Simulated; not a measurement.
Species: C3H10BO, charge 1, multiplicity 1. It need not be the lowest isomer of its formula. 
Geometry from a B3LYP-D3(BJ)/def2-TZVP optimisation:
```
B
O 1 1.4706
H 2 0.9714 1 116.30
C 2 1.4919 3 113.86 1 175.34
H 4 1.0823 2 106.16 3 159.54
H 4 1.0849 5 111.38 2 115.53
H 4 1.0851 5 112.22 6 127.25
C 1 1.5388 2 113.65 3 -2.58
H 8 1.0922 1 116.80 2 -2.49
H 8 1.0951 9 108.08 1 123.77
H 8 1.0961 9 107.97 10 113.10
C 1 1.5394 2 115.98 3 177.69
H 12 1.0889 1 111.16 2 -175.22
H 12 1.0945 13 107.94 1 -124.18
H 12 1.0968 13 107.15 14 -114.31
```
Charge +1, spin multiplicity 1.

Basis-set convergence of Hartree-Fock and CCSD(T) correlation energies (hartree) with the program. Cores are frozen in the correlated levels unless marked. No spin-orbit coupling. No relativistic terms.

| basis | functions | E(HF) | E(corr, CCSD(T)) |
|---|---|---|---|
| cc-pVDZ | 120 | -218.78416 | -0.77940 |
| cc-pVTZ | 290 | -218.85300 | -0.94736 |
| cc-pVQZ | 575 | -218.86787 | -0.99775 |

Extrapolating the two largest sets (X = 3 and 4) as X^-3: E(corr) = (64·(-0.99775) - 27·(-0.94736))/37 = -1.0345 Eh, an estimate of the basis-set limit. The largest set recovers 96.4 % of it, the smallest 75.3 %.
